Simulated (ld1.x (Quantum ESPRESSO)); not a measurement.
**thorium (Th): RRKJ pseudisation with revPBE, scalar-relativistic reference atom.**

ld1.x (Quantum ESPRESSO) 7.5 input, shortened:

```
&input
   title='Th', zed=90., rel=1, dft='REVPBE', iswitch=3,
   config='[Rn] 5f0 6d2 7s2 7p0'
 /
 &inputp
   pseudotype=2, tm=.false., lloc=-1, rcloc=1.20,
   nlcc=.false.
 /
4
6S  1  0   2.00   0.00  2.70  2.70  0.0
6P  2  1   6.00   0.00  2.15  2.15  0.0
6D  3  2   2.00   0.00  3.75  3.75  0.0
5F  4  3   0.00   0.00  1.60  1.60  0.0
 &test
   configts(1)='5f0 6s2 6p6 6d2 7s2 7p0'
 /
```

Occupied shells without a wave of their own: 7s. They enter only through the test configuration that unscreens the potential.

All-electron outer shells of the reference configuration (revPBE, scalar-relativistic, ld1.x):

```tsv
shell	level (eV)	outermost node (bohr)	outermost maximum (bohr)
5p	-190.55	0.42	0.73
5d	-90.88	0.44	0.83
6s	-45.84	0.81	1.42
6p	-23.30	0.93	1.67
7s	-4.37	1.82	3.53
5f	-3.77	0.46	1.15
6d	-3.05	1.13	2.43
7p	-1.22	2.27	4.89
```

Task: Is a potential produced?

Result: No. ld1.x (Quantum ESPRESSO) 7.5 stopped with "compute_phi: phi has nodes before r_c": the RRKJ expansion in Bessel functions gave a pseudo-wave with a node inside its radius. Before that it printed "This function has    1 nodes for 0 < r <    2.171".

Time and hardware: the run behind this lasted 0.18 s of wall time on one thread (processor not recorded).
